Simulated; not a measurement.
Ion pair family: binding per atom (eV) at several levels, gas phase, relaxed structures. Core potentials for I in the def2 sets, no spin–orbit coupling. Binding counts from free atoms in the multiplicity of their measured ground term, without zero-point energy. A dash marks a value that wasn't run or was left out as unsound. The structures are stationary points that may keep the symmetry of their start. Correlated methods freeze inner cores and use unrestricted references for open shells.

| species | state | geometry | PBE-D4/def2-SVP | PBE-D4/def2-TZVP | r2SCAN-D4/def2-TZVP | PBE0-D4/def2-SVP | PBE0-D4/def2-TZVP | MP2/def2-SVP |
| --- | --- | --- | --- | --- | --- | --- | --- | --- |
| bis(4-tert-butylphenyl)iodonium hydroxide (C20H27IO) | singlet | PBE-D4/def2-SVP | 4.69 | 4.64 | 4.51 | 4.60 | 4.55 | 4.40 |
| N-butyl-N-methylpyrrolidinium dicyanamide (C11H20N4) | singlet | PBE-D4/def2-SVP | 4.49 | 4.44 | 4.30 | 4.39 | 4.34 | – |
| S-phenylphenoxathiinium tetracyanoborate (C22H13BN4OS) | singlet | PBE-D4/def2-SVP | 5.66 | 5.58 | 5.34 | 5.49 | 5.41 | 5.27 |
| 1-ethyl-3-methylimidazolium tris(triflyl)methide (C10H11F9N2O6S3) | singlet | r2SCAN-D4/def2-SVP | 4.45 | 4.44 | – | 4.23 | 4.24 | 4.01 |
| N-butyl-N-methylpyrrolidinium cyclic bis(sulfonyl)imide (C12H20F6N2O4S2) | singlet | PBE-D4/def2-SVP | 4.34 | 4.32 | 4.18 | 4.19 | 4.19 | 3.97 |

(1) Estimate the rows for dimethylphenylsulfonium chloride (C8H11ClS) (singlet, r2SCAN-D4/def2-SVP geometry); 1-ethyl-3-methylimidazolium trifluoroacetate (C8H11F3N2O2) (singlet, PBE0-D4/def2-SVP geometry).

(1) 
```json
{"species": "dimethylphenylsulfonium chloride (C8H11ClS)", "state": "singlet", "geometry": "r2SCAN-D4/def2-SVP", "PBE-D4/def2-SVP": "4.51", "PBE-D4/def2-TZVP": "4.48", "r2SCAN-D4/def2-TZVP": "4.36", "PBE0-D4/def2-SVP": "4.43", "PBE0-D4/def2-TZVP": "4.39", "MP2/def2-SVP": "4.19"}
{"species": "1-ethyl-3-methylimidazolium trifluoroacetate (C8H11F3N2O2)", "state": "singlet", "geometry": "PBE0-D4/def2-SVP", "PBE-D4/def2-SVP": "4.72", "PBE-D4/def2-TZVP": "4.64", "r2SCAN-D4/def2-TZVP": "4.47", "PBE0-D4/def2-SVP": "4.57", "PBE0-D4/def2-TZVP": "4.50", "MP2/def2-SVP": "4.36"}
```

Timing: 88 timed runs behind this (inputs of 21 to 49 atoms) took 3.6 s to 9.9 min of wall time each (median 15 s), on 2 to 4 threads of various AMD EPYC and Arm Neoverse processors, plus one NVIDIA H100 GPU for 63 of the runs. Among them: PBE-D4/def2-SVP single point (12 runs, 21 to 49 atoms), 3.6 to 36 s each on 2 to 4 threads, plus one NVIDIA H100 GPU for 8 of the runs; PBE0-D4/def2-SVP relaxation (26 atoms), 9.9 min on 4 threads. Launch command of the longest: `dft run in.yaml --threads 4 --pin off --events-out ev --progress --plain --max-ram 6963MiB`. The times give a sense of scale, and aren't a controlled comparison. The hosts and some GPUs were shared, and the program was a development build.
